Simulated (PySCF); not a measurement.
Job file and geometry (Å, from GFN2-xTB) of an NMR shielding run on SMILES [Si@@H]([Si@@H](CC)[SiH3])([SiH3])Br, C₂H₁₃BrSi₄, GIAO PBE0/pcSseg-1 NMR shielding, non-relativistic, gas phase (PySCF); density fitting, a coarse starting grid and PySCF grid level 2 are the driver's defaults:

```
$ OMP_NUM_THREADS=1 python probes_run.py task.json out

{"job": {"kind": "nmr", "xc": "PBE0", "basis": "pcSseg-1"}, "charge": 0, "multiplicity": 1}
C     -1.592915    -1.358101     0.541155
C     -1.831644    -0.705287    -0.813112
Si    -0.596511     0.711769    -1.171475
Si    -0.792693     2.383429     0.438262
Si     1.518525    -0.296298    -1.275874
Si     2.714174    -0.824467     0.647882
Br     2.795930     1.208505    -2.412786
H     -0.608255    -1.823433     0.583824
H     -1.654309    -0.619358     1.339293
H     -2.334735    -2.130482     0.739627
H     -2.846004    -0.304801    -0.838210
H     -1.784994    -1.466728    -1.593718
H     -0.963457     1.196983    -2.519747
H     -2.120882     2.391177     1.058373
H      0.176168     2.156530     1.519057
H     -0.545112     3.719249    -0.098580
H      1.590975    -1.406064    -2.242112
H      3.880677    -1.671599     0.400950
H      3.171817     0.392925     1.316431
H      1.818097    -1.543270     1.558331
```

Question: Write the output of this run.

Answer: 
```
coarse grid: 75480 points
cycle   1  E = -3814.9403747786  dE = -1.138e+00  |g| = 7.554e-01  |ddm| = 3.995e+00
cycle   2  E = -3814.9332936184  dE =  7.081e-03  |g| = 4.987e-01  |ddm| = 8.175e-01
cycle   3  E = -3814.9777844903  dE = -4.449e-02  |g| = 1.759e-01  |ddm| = 6.133e-01
cycle   4  E = -3814.9862929583  dE = -8.508e-03  |g| = 2.909e-02  |ddm| = 1.955e-01
cycle   5  E = -3814.9864047959  dE = -1.118e-04  |g| = 5.287e-03  |ddm| = 2.684e-02
cycle   6  E = -3814.9864113615  dE = -6.566e-06  |g| = 1.518e-03  |ddm| = 5.978e-03
final grid: 153032 points
cycle   7  E = -3814.9864527648  dE =  6.923e-08  |g| = 1.740e-03  |ddm| = 4.015e-03
cycle   8  E = -3814.9864524084  dE =  3.564e-07  |g| = 2.092e-03  |ddm| = 3.745e-03
cycle   9  E = -3814.9864534933  dE = -1.085e-06  |g| = 9.817e-05  |ddm| = 2.215e-03
cycle  10  E = -3814.9864534963  dE = -3.004e-09  |g| = 1.374e-05  |ddm| = 1.551e-04
cycle  11  E = -3814.9864534964  dE = -3.001e-11  |g| = 2.889e-06  |ddm| = 1.958e-05
converged SCF energy = -3814.9864534964

GIAO shielding tensors (ppm)
atom      isotropic    diamagn.    paramagn.     s11        s22        s33       span
  0 C      171.734     250.338     -78.604    164.113    167.346    183.741     19.628
  1 C      178.095     252.894     -74.798    174.487    179.082    180.717      6.230
  2 Si     410.024     881.437    -471.413    374.299    393.111    462.660     88.361
  3 Si     465.604     880.860    -415.256    448.801    470.863    477.148     28.347
  4 Si     371.477     878.463    -506.986    303.432    367.365    443.634    140.202
  5 Si     451.184     880.185    -429.001    435.352    442.247    475.954     40.602
  6 Br    2866.400    3124.389    -257.988   2777.325   2854.697   2967.179    189.853
  7 H       31.039      32.955      -1.916     25.502     31.241     36.375     10.872
  8 H       30.854      32.500      -1.646     26.453     30.598     35.509      9.056
  9 H       30.214      29.210       1.005     24.858     27.187     38.598     13.740
 10 H       30.843      30.764       0.079     26.078     28.393     38.057     11.979
 11 H       30.633      31.358      -0.725     26.316     28.587     36.995     10.679
 12 H       27.284      30.179      -2.895     23.504     25.956     32.391      8.887
 13 H       28.218      29.656      -1.438     24.339     26.265     34.050      9.711
 14 H       28.066      30.102      -2.036     24.218     27.433     32.546      8.329
 15 H       28.065      29.191      -1.126     24.203     26.006     33.985      9.782
 16 H       25.830      29.063      -3.233     21.265     25.138     31.087      9.822
 17 H       27.842      28.579      -0.737     24.221     25.372     33.934      9.713
 18 H       27.927      29.339      -1.412     24.863     26.447     32.471      7.608
 19 H       28.124      29.770      -1.645     23.833     27.460     33.080      9.247
```

Relativistic effects, spin–orbit coupling among them, are left out; they matter for Br and for the light atoms bonded to it.

Size and cost of the density-fitted run: 236 basis functions, 88 s wall time on 1 thread of an Arm Neoverse N1, shared host; peak memory 1.1 GiB.
